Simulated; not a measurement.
Isolated molecules relaxed with PBE0-D4/def2-TZVP; ΔE leaves out vibrations. CCSD(T)/CBS is the MP2 limit (def2-TZVPP, def2-QZVPP) plus CCSD(T) − MP2 in def2-TZVPP, frozen cores. This one scheme is used for every species. Scalar relativity is left out up to krypton. Each species was taken in one conformer, which may not be the lowest.

Consider the formal exchange of groups at a Zn–O bond: `[OH][Zn][CH2]Cl` + CH₄ → `[CH3][Zn][CH2]Cl` + H₂O.

| level | ΔE (kJ/mol) |
| --- | --- |
| MP2/def2-QZVPP | 64.0 |
| MP2/CBS(def2) | 63.3 |

(1) What does CCSD(T)/CBS give? (Best estimate.)

Largest T1 diagnostic among the species: 0.015.

Results:

(1) Computed: +63.2 kJ/mol. The listed levels differ from it by 0.8, 0.1 kJ/mol.

In def2-TZVPP, CCSD(T) changes the Hartree–Fock value by −11.7 kJ/mol (the triples alone add −1.2 kJ/mol) and MP2 by −11.6 kJ/mol.

Wall times of runs on species here: PBE0-D4/def2-TZVP relaxation (4 runs), 0.8 s to 4.5 min each. They ran on 2 to 4 threads of Arm Neoverse N1 or Arm Neoverse V2 (where recorded). Some shared hosts; development build.
